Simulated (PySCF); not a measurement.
# Pa²⁺: ionisation energy

Pa²⁺ [Rn] 5f2 6d1 (high-spin determinant) → Pa³⁺ [Rn] 5f2 (high-spin determinant), as a difference of total energies. Computed with PySCF 2.14 in cc-pVTZ-X2C (11s10p8d6f3g1h, 161 functions), with the spin-free X2C one-electron Hamiltonian (Gaussian nucleus). Correlated levels: valence: [Xe] 4f14 5d10 frozen; valence and next inner shell: [Kr] 4d10 4f14 frozen. The calculations carry no spin-orbit coupling.

```csv
method,ionisation energy (eV)
UHF,17.554
LDA,18.530
PBE,18.493
PBE0,18.424
MP2 (valence),18.193
SCS-MP2 (valence),18.043
MP2 (valence and next inner shell),18.224
SCS-MP2 (valence and next inner shell),18.069
```

Q: How much does correlation contribute at MP2 (valence and next inner shell)?

A: 18.224 − (17.554) = 0.670 eV, measured against UHF.

A first-order spin-orbit estimate (lowest level to lowest level, LS coupling) adds 0.239 eV.

The ground level that NIST lists for one species does not belong to the high-spin term computed here, so part of any gap is the choice of state.

One determinant can mix LS terms or lose the atom's symmetry, so its energy needn't be that of a pure term.

For comparison: 18.6 ± 0.4 eV (semi-empirical (NIST evaluation); NIST Atomic Spectra Database, ionization energies).
